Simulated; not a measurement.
A basis-limit estimate, worked out

An elementary step of CH$_{8}$ClNSi, closed shell (CH₇NSi ([CH3][SiH2][NH2]) + HCl → SiNH₄Cl ([NH2][SiH2][Cl]) + CH₄; bonds formed: Si1–Cl7, C2–H6; bonds broken: Si1–C2, H6–Cl7). “Start” is the structure reached by relaxing down from the saddle towards the reactants; PBE0-D4/def2-TZVP structures. The saddle:

```json
{"atom": "Si1", "x (Å)": "-0.1975", "y (Å)": "-0.3121", "z (Å)": "-0.7312"}
{"atom": "C2", "x (Å)": "0.7790", "y (Å)": "-0.5844", "z (Å)": "1.1271"}
{"atom": "H3", "x (Å)": "-1.1824", "y (Å)": "-1.3967", "z (Å)": "-0.8282"}
{"atom": "H4", "x (Å)": "1.0487", "y (Å)": "-0.7595", "z (Å)": "-1.4207"}
{"atom": "N5", "x (Å)": "-0.3971", "y (Å)": "1.2408", "z (Å)": "-1.3378"}
{"atom": "H6", "x (Å)": "-0.3949", "y (Å)": "-0.1155", "z (Å)": "1.0847"}
{"atom": "Cl7", "x (Å)": "-2.0226", "y (Å)": "0.5081", "z (Å)": "1.0507"}
{"atom": "H8", "x (Å)": "0.9904", "y (Å)": "-1.6304", "z (Å)": "0.9025"}
{"atom": "H9", "x (Å)": "1.6249", "y (Å)": "0.0637", "z (Å)": "0.9060"}
{"atom": "H10", "x (Å)": "0.5880", "y (Å)": "-0.5259", "z (Å)": "2.2056"}
{"atom": "H11", "x (Å)": "0.2871", "y (Å)": "1.6566", "z (Å)": "-1.9463"}
{"atom": "H12", "x (Å)": "-1.1234", "y (Å)": "1.8554", "z (Å)": "-1.0124"}
```

Computed with an electronic-structure code (basis: def2-TZVPP and def2-QZVPP); correlated methods freeze the cores.

Energies in eV:

| quantity | saddle | start |
| --- | --- | --- |
| Hartree–Fock, triple zeta (X = 3) | -23005.54133 | -23007.56800 |
| Hartree–Fock, quadruple zeta (X = 4) | -23006.28816 | -23008.30668 |
| MP2 correlation, X = 3 | -20.64066 | -20.06763 |
| MP2 correlation, X = 4 | -22.23944 | -21.61791 |
| CCSD(T) correlation, X = 3 | -22.93272 | -22.46924 |

Question: Work out the barrier at the basis limit: extrapolate Hartree–Fock as E(X) = E∞ + A exp(−7.88 √X) and the MP2 correlation as E(X) = E∞ + B X^−2.97 (the exponents that Neese and Valeev fitted for def2-TZVPP and QZVPP), then add CCSD(T) − MP2 in triple zeta.

Answer: Each step is linear, so take the differences first (saddle − start): Hartree–Fock 2.02667 (X = 3) and 2.01852 (X = 4); MP2 correlation -0.57303 and -0.62153; CCSD(T) correlation -0.46348.
Two points give E∞ = E(4) + w [E(4) − E(3)], with w = 1/(exp(7.88 (2 − √3)) − 1) = 0.1377 for Hartree–Fock and w = 1/((4/3)^2.97 − 1) = 0.7407 for the correlation.
Hartree–Fock: 2.01852 + 0.1377 × (-0.00815) = 2.0174 eV.
MP2 correlation: -0.62153 + 0.7407 × (-0.04850) = -0.6575 eV.
CCSD(T) − MP2: -0.46348 − (-0.57303) = 0.1096 eV.
Sum: 2.0174 + (-0.6575) + 0.1096 = 1.4695 eV, or 33.89 kcal/mol. Plain CCSD(T) in triple zeta gives 1.5632 eV, so the larger basis shifts the result by -0.0937 eV.

The T1 diagnostic stays at or below 0.011.

Labels in which every atom is bracketed show which atoms are joined, not bond orders.

For scale, one of the runs: CCSD(T)/def2-TZVPP, 258 basis functions, launched by `dft run in.yaml --threads 4 --pin off --events-out ev --progress --plain --max-ram 9574MiB`. The run took 77 s on 4 CPU threads of an Intel Xeon Platinum 8488C (shared host), with 5.7 GiB of host memory at its peak.
